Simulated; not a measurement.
Reactions of C₂H₆F₂OSi, SMILES `C[SiH2]C(O)(F)F`.

Computed with an electronic-structure code on PBE0-D4/def2-TZVP structures; ΔE is electronic, products minus reactants. CCSD(T)/CBS adds triple-zeta CCSD(T) − MP2 to the extrapolated MP2 energy (def2 sets, frozen cores). This one scheme is used for every species. Double bonds are as drawn, so ΔE can hold a change between cis and trans. DFT in def2-TZVPP. Elements past krypton have def2 core potentials. For Br, Te, V outer-core shells are correlated without core-valence functions, which leaves a few kJ/mol of doubt a bond. Scalar relativity is left out up to krypton. Each species was taken in one conformer, which may not be the lowest.

```csv
reaction,MP2/CBS(def2) (kcal/mol),PBE-D4 (kcal/mol)
`C[SiH2]C(O)(F)F` + `C=CS` → `C=CS[SiH2]C` + `OC(F)F`,-22.6,-19.7
`C[SiH2]C(O)(F)F` + `FBr` → `C[SiH2]Br` + `OC(F)(F)F`,-84.3,-74.2
`C[SiH2]C(O)(F)F` + `B[SiH2]B` → `B[SiH](B)[SiH2]C` + `OC(F)F`,-11.4,-14.2
`C[SiH2]C(O)(F)F` + H–F → `C[SiH2]F` + `OC(F)F`,-39.1,-35.5
`C[SiH2]C(O)(F)F` + `BN[SiH3]` → `BN([SiH3])[SiH2]C` + `OC(F)F`,-19.3,-14.9
`C[SiH2]C(O)(F)F` + `CO[Si](N)(O)O` → `O[SiH2]C(O)(F)F` + `CO[Si](C)(N)O`,6.3,6.2
`C[SiH2]C(O)(F)F` + `[SiH3][TeH]` → `C[SiH2][Te][SiH3]` + `OC(F)F`,-26.4,-22.4
`C[SiH2]C(O)(F)F` + CH₃OH → `COC(O)(F)F` + `C[SiH3]`,-1.9,-1.6
`C[SiH2]C(O)(F)F` + `[NH]=[V]([NH2])([OH])[OH]` → `OC(F)(F)[SiH3]` + `C[N]=[V]([NH2])([OH])[OH]`,8.1,10.7
`C[SiH2]C(O)(F)F` + `N/C=C/[SiH3]` → `C[SiH2]/C=C/[SiH3]` + `NC(O)(F)F`,-6.9,-2.8
```

**Question.** Give the CCSD(T)/CBS values in the same order. (An estimate is asked.)

**Answer.** The program gave: -20.7, -80.5, -10.7, -38.5, -17.9, 6.7, -23.3, -2.6, 11.4, -7.4 kcal/mol.

Largest T1 diagnostic: 0.030, for `[NH]=[V]([NH2])([OH])[OH]`, so its coupled-cluster energy is less sure.

Wall times of runs on species here (2 to 15 atoms): PBE-D4/def2-TZVPP single point (27 runs), 0.2 to 4 s each on 2 to 4 threads, plus one NVIDIA H100 GPU for 4 of the runs; PBE0-D4/def2-TZVP vibrational analysis (21 runs), 1.2 s to 3.3 min each on 2 to 4 threads, plus one NVIDIA H100 GPU for one of the runs. They ran on various AMD EPYC, Arm Neoverse and Intel Xeon processors (where recorded). Some hosts and some GPUs were shared, and the program was a development build.
